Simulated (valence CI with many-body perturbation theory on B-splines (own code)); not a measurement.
Ac⁸³⁺: electric-dipole lines

Level of theory: configuration interaction combined with many-body perturbation theory (CI+MBPT): four valence electrons over a frozen Dirac-Fock core [He], radial functions for each j: 11 s, 11 p, 9 d, 7 f, 5 g, 2 h, 1 i, with the one-electron correlation potential Σ1 (screened to all orders), the two-electron term Σ2, the three-electron term Σ3, Breit, model QED; selected single and double excitations, second order for the rest (own B-spline code, finite nucleus).

The last digits are not significant, and no measured levels were compared; by estimate large intervals hold to a few tenths of a per cent, small ones and those within an open d or f shell to about a per cent. Among the levels kept, up to 290 cm⁻¹ of a level comes from second order outside the variational space, and about a tenth of that is noise between levels of different J, which matters for small intervals.

Lines 51 to 100 of 249 in falling wavelength, among levels below 172760 × 10³ cm⁻¹, chosen from the strongest by gf and those to the six lowest levels. Wavelengths and rates use the calculated energies. Electric multipoles are in the length gauge, E1 and E2 with the static RPA response of the core. Weak lines are less certain than strong ones. Lines between different terms over intervals too small for the method are left out, as are lines whose strength nearly cancels. The highest levels of a list are the least certain.

Levels are named by their leading jj configuration (3d3/2^4 stands for four electrons in 3d with j = 3/2), which in mixed levels can hold well under half, so a name can repeat and another be missing. Letters in brackets count levels of one name in rising energy.

| λ vac (Å) | Upper | Lower | A (s⁻¹) | log gf | Branch % |
| --- | --- | --- | --- | --- | --- |
| 10.80 | (2s^2 2p1/2 3p3/2) J=1 | (2s^2 2p1/2 3s) J=1 | 3.47e+12 | -0.74 | 21.7 |
| 10.80 | (2s 2p1/2 2p3/2 3p3/2) J=1 [c] | (2s 2p1/2 2p3/2 3s) J=1 [c] | 4.25e+12 | -0.65 | 0.7 |
| 10.79 | (2s 2p1/2 2p3/2 3p3/2) J=0 [a] | (2s 2p1/2 2p3/2 3s) J=1 [a] | 8.74e+12 | -0.82 | 0.9 |
| 10.77 | (2s^2 2p1/2 3p3/2) J=1 | (2s^2 2p1/2 3s) J=0 | 6.87e+12 | -0.45 | 42.9 |
| 10.75 | (2s 2p1/2 2p3/2 3p3/2) J=2 [b] | (2s 2p1/2 2p3/2 3s) J=3 | 2.07e+12 | -0.75 | 0.3 |
| 10.75 | (2s 2p1/2 2p3/2 3p3/2) J=0 [b] | (2s 2p1/2 2p3/2 3s) J=1 [b] | 7.81e+12 | -0.87 | 6.7 |
| 10.72 | (2s 2p1/2^2 3p3/2) J=2 | (2s 2p1/2^2 3s) J=1 | 9.21e+12 | -0.10 | 3.1 |
| 10.71 | (2s 2p1/2 2p3/2 3p3/2) J=2 [d] | (2s 2p1/2 2p3/2 3s) J=1 [b] | 5.94e+12 | -0.29 | 1.2 |
| 10.69 | (2s^2 2p3/2 3p3/2) J=2 | (2s^2 2p3/2 3s) J=1 | 5.37e+12 | -0.34 | 17.5 |
| 10.69 | (2s 2p1/2 2p3/2 3p3/2) J=1 [c] | (2s 2p1/2 2p3/2 3s) J=0 | 4.62e+12 | -0.62 | 0.8 |
| 10.68 | (2s 2p1/2^2 3p3/2) J=1 | (2s 2p1/2^2 3s) J=1 | 3.58e+12 | -0.74 | 0.4 |
| 10.66 | (2s^2 2p3/2 3d5/2) J=4 | (2s 2p1/2 2p3/2 3s) J=3 | 1.32e+12 | -0.69 | 27.5 |
| 10.63 | (2s 2p1/2 2p3/2 3p3/2) J=2 [a] | (2s 2p1/2 2p3/2 3s) J=2 [a] | 4.15e+12 | -0.45 | 0.7 |
| 10.62 | (2s 2p1/2 2p3/2 3p3/2) J=3 [b] | (2s 2p1/2 2p3/2 3s) J=3 | 5.46e+12 | -0.19 | 0.6 |
| 10.61 | (2s 2p1/2 2p3/2 3p3/2) J=1 [d] | (2s 2p1/2 2p3/2 3s) J=1 [b] | 6.32e+12 | -0.49 | 3.1 |
| 10.59 | (2s^2 2p3/2 3p3/2) J=2 | (2s^2 2p3/2 3s) J=2 | 5.33e+12 | -0.35 | 17.3 |
| 10.37 | (2s^2 2p3/2 3p3/2) J=0 | (2s^2 2p3/2 3s) J=1 | 1.17e+13 | -0.72 | 30.6 |
| 10.25 | (2s 2p1/2 2p3/2 3p3/2) J=3 [c] | (2s 2p1/2 2p3/2 3s) J=2 [b] | 1.28e+12 | -0.85 | 0.2 |
| 4.247 | (2s^2 2p3/2^2) J=2 | (2s 2p1/2^2 2p3/2) J=1 | 2.19e+11 | -2.53 | 26.8 |
| 4.129 | (2s^2 2p3/2^2) J=0 | (2s 2p1/2^2 2p3/2) J=1 | 4.92e+11 | -2.90 | 56.6 |
| 4.087 | (2s^2 2p3/2^2) J=2 | (2s 2p1/2^2 2p3/2) J=2 | 2.42e+11 | -2.52 | 29.6 |
| 3.302 | (2s 2p1/2 2p3/2^2) J=2 [a] | (2s^2 2p1/2 2p3/2) J=2 | 2.47e+11 | -2.70 | 1.2 |
| 3.287 | (2s 2p1/2 2p3/2^2) J=2 [a] | (2s^2 2p1/2 2p3/2) J=1 | 1.99e+13 | -0.79 | 97.2 |
| 3.261 | (2s 2p1/2 2p3/2^2) J=3 | (2s^2 2p1/2 2p3/2) J=2 | 1.93e+13 | -0.67 | 99.6 |
| 3.220 | (2s 2p3/2^3) J=2 | (2s^2 2p3/2^2) J=2 | 6.18e+13 | -0.32 | 98.7 |
| 3.217 | (2p1/2^2 2p3/2^2) J=2 | (2s 2p1/2^2 2p3/2) J=1 | 5.89e+13 | -0.34 | 48.0 |
| 3.210 | (2p1/2 2p3/2^3) J=1 | (2s 2p1/2 2p3/2^2) J=1 [a] | 9.18e+13 | -0.37 | 48.3 |
| 3.206 | (2p1/2 2p3/2^3) J=2 | (2s 2p1/2 2p3/2^2) J=1 [b] | 2.37e+13 | -0.74 | 12.7 |
| 3.200 | (2p1/2 2p3/2^3) J=2 | (2s 2p1/2 2p3/2^2) J=2 [b] | 1.13e+14 | -0.06 | 60.8 |
| 3.200 | (2p1/2^2 2p3/2 3s) J=1 | (2s 2p1/2^2 3s) J=0 | 4.27e+13 | -0.71 | 5.5 |
| 3.198 | (2s 2p1/2 2p3/2 3p3/2) J=2 [c] | (2s^2 2p1/2 3p3/2) J=1 | 7.61e+13 | -0.23 | 11.2 |
| 3.196 | (2s 2p3/2^3) J=1 | (2s^2 2p3/2^2) J=0 | 4.02e+13 | -0.73 | 26.3 |
| 3.195 | (2p3/2^4) J=0 | (2s 2p3/2^3) J=1 | 2.51e+14 | -0.42 | 99.5 |
| 3.194 | (2s 2p1/2 2p3/2 3p3/2) J=3 [c] | (2s^2 2p1/2 3p3/2) J=2 | 7.44e+13 | -0.10 | 11.7 |
| 3.188 | (2s 2p1/2 2p3/2 3d3/2) J=2 [c] | (2s^2 2p1/2 3d3/2) J=2 | 8.09e+13 | -0.21 | 14.3 |
| 3.186 | (2s 2p1/2 2p3/2 3d3/2) J=3 [c] | (2s^2 2p1/2 3d3/2) J=2 | 7.01e+13 | -0.13 | 20.4 |
| 3.185 | (2s 2p1/2 2p3/2 3p1/2) J=1 [b] | (2s^2 2p1/2 3p1/2) J=1 | 8.53e+13 | -0.41 | 7.5 |
| 3.185 | (2s 2p1/2 2p3/2 3s) J=1 [b] | (2s^2 2p1/2 3s) J=1 | 6.51e+13 | -0.53 | 7.1 |
| 3.184 | (2s 2p1/2 2p3/2 3p1/2) J=2 [c] | (2s^2 2p1/2 3p1/2) J=1 | 7.87e+13 | -0.22 | 10.7 |
| 3.183 | (2s 2p1/2 2p3/2 3p1/2) J=1 [c] | (2s^2 2p1/2 3p1/2) J=0 | 8.27e+13 | -0.42 | 9.6 |
| 3.179 | (2p1/2^2 2p3/2 3p1/2) J=1 | (2s 2p1/2^2 3p1/2) J=0 | 4.11e+13 | -0.73 | 2.2 |
| 3.178 | (2p1/2^2 2p3/2 3p1/2) J=2 | (2s 2p1/2^2 3p1/2) J=1 | 6.08e+13 | -0.34 | 3.2 |
| 3.176 | (2s 2p1/2 2p3/2 3p3/2) J=2 [d] | (2s^2 2p1/2 3p3/2) J=2 | 7.35e+13 | -0.25 | 14.4 |
| 3.175 | (2s 2p1/2 2p3/2 3p3/2) J=1 [c] | (2s^2 2p1/2 3p3/2) J=1 | 5.76e+13 | -0.58 | 10.0 |
| 3.174 | (2s 2p1/2 2p3/2 3s) J=2 [c] | (2s^2 2p1/2 3s) J=1 | 7.64e+13 | -0.24 | 15.9 |
| 3.173 | (2s 2p1/2 2p3/2 3s) J=1 [c] | (2s^2 2p1/2 3s) J=0 | 6.05e+13 | -0.56 | 14.4 |
| 3.171 | (2s 2p1/2 2p3/2^2) J=0 | (2s^2 2p1/2 2p3/2) J=1 | 6.47e+13 | -1.01 | 99.7 |
| 3.168 | (2s 2p1/2 2p3/2 3p3/2) J=1 [d] | (2s^2 2p1/2 3p3/2) J=2 | 5.64e+13 | -0.59 | 27.9 |
| 3.167 | (2p1/2^2 2p3/2 3s) J=2 | (2s 2p1/2^2 3s) J=1 | 6.02e+13 | -0.34 | 16.2 |
| 3.163 | (2s 2p1/2^2 2p3/2) J=1 | (2s^2 2p1/2^2) J=0 | 8.39e+13 | -0.42 | 99.9 |

(1) How does gf follow from A for the line at 10.63 Å?

## Answers

(1) gf = 1.4992 × (2J+1)_upper × A / σ², with σ = 9405027 cm⁻¹ and 2J+1 = 5: gf = 0.352.

Timing: the run behind this took 3.2 min of wall time on one thread of Arm Neoverse V2. The host was shared with other jobs.
